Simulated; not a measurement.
`C[SiH](F)CF` → `CCF` + `F[SiH]`  (silylene formation by 1,1-elimination)

Program: an electronic-structure code. Geometries: PBE0-D4/def2-TZVP. ΔE: electronic, gas phase. CBS: MP2 limit from def2 TZ/QZ plus the TZ coupled-cluster correction, frozen cores. This one scheme is used for every species. One conformer a species, not always the lowest.

`C[SiH](F)CF`:

Cartesian coordinates in Å:
```
C 0.165 -0.553 1.468
Si 0.585 -0.322 -0.319
F 0.529 -1.732 -1.085
C -0.671 0.793 -1.183
F -0.693 2.025 -0.528
H -0.815 -1.022 1.585
H 0.908 -1.176 1.971
H 0.140 0.419 1.968
H 1.952 0.230 -0.496
H -0.419 0.967 -2.233
H -1.682 0.370 -1.148
```

`CCF`:

```xyz
8

C    -0.423   -0.596   -0.242
C     0.346    0.610    0.223
F     1.653    0.256    0.518
H    -1.453   -0.313   -0.474
H    -0.444   -1.364    0.534
H     0.028   -1.020   -1.141
H    -0.089    1.040    1.130
H     0.384    1.385   -0.549
```

`F[SiH]`:

```xyz
3

F    -0.876    0.465   -0.746
Si   -0.208    0.067    0.666
H     1.085   -0.531    0.080
```

```json
{"species": "`C[SiH](F)CF`", "HF/def2-QZVPP energy (Eh)": "-567.26716"}
{"species": "`CCF`", "HF/def2-QZVPP energy (Eh)": "-178.16640"}
{"species": "`F[SiH]`", "HF/def2-QZVPP energy (Eh)": "-389.02343"}
```

Q: Work out ΔE.

A: ΔE = (-178.16640) + (-389.02343) − (-567.26716) = 0.07733 Eh = +203.0 kJ/mol. CCSD(T)/CBS gives +221.6 kJ/mol.

Largest T1 diagnostic among the species: 0.015.

From PBE to PBE0 (25 % exact exchange), in def2-TZVPP and without D4, ΔE moves by +12.4 kJ/mol. The D4 term adds +13.5 kJ/mol with B3LYP and +7.3 kJ/mol with PBE0; it sums over pairs of atoms, weighted by their polarisabilities, and B3LYP, whose exchange is more repulsive, gets the larger term.

B3LYP here is the variant with VWN-RPA as its local correlation; programs differ in this.

Wall-clock times of runs on species here (3 to 11 atoms): PBE0-D4/def2-TZVPP single point (3 runs), 0.4 to 2.3 s each on 2 to 4 threads; CCSD(T)/def2-TZVPP single point (3 runs), 0.75 s to 2.4 min each on 2 to 4 threads; PBE0-D4/def2-TZVP relaxation (3 runs), 3 to 22 s each on 2 to 4 threads; PBE0-D4/def2-TZVP vibrational analysis (2 runs), 3.7 to 30 s each on 2 threads. The processor was Arm Neoverse V2 (where recorded). Some hosts were shared, and the program was a development build.
